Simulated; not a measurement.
Species: the seaborgium ion Sg2+. Configuration: [Rn] 5f14 6d3 7s1.

All-electron calculation, scalar-relativistic Kohn-Sham, r2SCAN, spin-polarised, spherical densities, finite nucleus; open shells are filled with parallel spins first (spin-orbit coupling, left out, can overturn this in heavy ions); meta-GGA in the generalised Kohn-Sham scheme; Fermi nuclear charge, rms radius 5.97 fm (estimated from 0.836 A^(1/3) + 0.57 fm). Program: a radial shooting solver on a logarithmic mesh with Libxc functionals.

Energy parts (hartree):
| part | energy |
|---|---|
| total | -40458.6254 |
| kinetic | 51260.6436 |
| electron-nucleus | -105712.7391 |
| Hartree | 14607.0847 |
| exchange-correlation | -613.6146 |

Orbitals (lengths in bohr, moments of r in powers of bohr; <r^-3> diverges for s and p1/2; r(max) is where P^2 peaks):
orbital  occ.  eigenvalue (hartree)   <1/r>  <r^-3>       <r^4>    r(max)
1s up       1             -6096.287   163.2       -   8.802e-08  0.006074
1s down     1             -6096.287   163.2       -   8.802e-08  0.006074
2s up       1             -1210.475   38.59       -  0.00001112   0.03812
2s down     1             -1210.471   38.59       -  0.00001112   0.03812
2p up       3             -943.5080   29.10   89280  0.00001217   0.03432
2p down     3             -943.5043   29.10   89280  0.00001217   0.03432
3s up       1             -320.2620   13.95       -   0.0003922    0.1093
3s down     1             -320.2617   13.95       -   0.0003922    0.1093
3p up       3             -248.2036   11.36   22980   0.0005381    0.1160
3p down     3             -248.2032   11.36   22980   0.0005381    0.1160
3d up       5             -199.0361   10.31    2177   0.0004281   0.09582
3d down     5             -199.0339   10.31    2177   0.0004281   0.09582
4s up       1             -89.17816   6.107       -    0.007422    0.2424
4s down     1             -89.17525   6.107       -    0.007422    0.2424
4p up       3             -65.74778   5.123    6507     0.01134    0.2664
4p down     3             -65.74551   5.123    6507     0.01133    0.2664
4d up       5             -46.92210   4.600   577.3     0.01386    0.2690
4d down     5             -46.91907   4.600   577.3     0.01386    0.2690
4f up       7             -28.67173   4.249   134.4     0.01326    0.2286
4f down     7             -28.66877   4.249   134.4     0.01326    0.2286
5s up       1             -22.16470   2.846       -      0.1153    0.4887
5s down     1             -22.15656   2.846       -      0.1153    0.4887
5p up       3             -14.56550   2.381    1743      0.2017    0.5521
5p down     3             -14.55914   2.380    1742      0.2018    0.5522
5d up       5              -7.90331   2.020   133.8      0.3674    0.6103
5d down     5              -7.89781   2.020   133.7      0.3665    0.6104
5f up       7              -1.78373   1.520   19.73       1.470    0.7022
5f down     7              -1.76717   1.530   19.96       1.366    0.7016
6s up       1              -4.06405   1.238       -       2.499     1.002
6s down     1              -4.03667   1.247       -       2.401    0.9996
6p up       3              -2.21127  0.9450   288.3       6.710     1.222
6p down     3              -2.14005  0.9648   303.4       6.089     1.211
6d up       3              -0.78745  0.6191   11.22       37.42     1.687
6d down     0              -0.64983  0.6344   12.27       38.47     1.631
7s up       1              -0.84975  0.4854       -       82.68     2.370
7s down     0              -0.68134  0.4667       -       102.0     2.401

The highest occupied level is 6d up at -21.428 eV. The electron density at the nucleus is 2.34e+07 e/bohr^3 (large components only). Summed over all electrons, <r^2> = 60.34 bohr^2, which gives a Langevin (diamagnetic) susceptibility term of -47.8 x 10^-6 cm^3/mol.

The calculation behind this took 0.31 s of wall time on one thread (processor not recorded).
